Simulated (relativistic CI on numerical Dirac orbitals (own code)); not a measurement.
Hyperfine structure of Ac⁷³⁺, mass number 227

Calculated at this level of theory: Dirac-Coulomb-Breit CI, orbitals from a KLI potential per configuration, model QED (radiative potential, 1s self-energy scaled to tabulated hydrogen-like ionisation energies), unscaled Slater integrals (own radial code, finite nucleus).

CI space (outside the closed core [Ne]): 3s²3p⁴, 3s²3p³3d, 3s3p⁵, 3p⁶, 3s3p⁴3d, 3s3p³3d², 3p⁵3d, 3s²3p²3d4p, 3s²3p³4s, 3s3p³3d4s, 3p⁵4s, 3s²3p³4p, 3s²3p²3d², 3s²3p3d³, 3s3p²3d³, 3s²3p3d²4s, 3s²3p3d²4p, 3p⁴3d², 3p³3d³, 3p³3d²4s, 3p³3d²4p. Double excitations out of closed p, d and f shells are left out; levels of such configurations are missing from the list, as are those of other unlisted configurations, and high levels can miss mixing partners.

Nuclear spin I = 3/2, μ = 1.1 μN, Q = 1.74 b (tables of Stone and Pyykkö). The electronic factors are computed for point nuclear moments, without core polarisation or the Bohr-Weisskopf and QED corrections.

| Level | E (eV) | A (GHz) | B (GHz) |
| --- | --- | --- | --- |
| 3s²3p⁴ ³P2 | 0.000 | 301.3 | 62.8 |
| 3s²3p³3d ³F°4 | 491.257 | 152.9 | 1720 |

Levels with J = 0, under 50 % of one LS term, or S terms without an open s electron are left out. Small factors come from cancelling terms and can be off by tens of per cent or more.

At this charge energies of transitions that change n are usually good to better than 1 %, and those within a shell (Δn = 0) to a few per cent.

Q: Give the hyperfine levels of 3s²3p⁴ ³P2 relative to its centre of gravity.

A: With K = F(F + 1) − I(I + 1) − J(J + 1), E = AK/2 + B[¾K(K + 1) − I(I + 1)J(J + 1)]/[2I(2I − 1)J(2J − 1)]: F = 1/2: -1301, F = 3/2: -904, F = 5/2: -189.9, F = 7/2: 919.7 GHz.

LS names give the leading component of a level, which can be under half, so a name can repeat, a term be missing and a line seem to break the LS rules.

Time and hardware: the run behind this needed 2.4 s on one thread of Intel Xeon Platinum 8375C (Ice Lake). The host was shared with other jobs, which can slow a run.
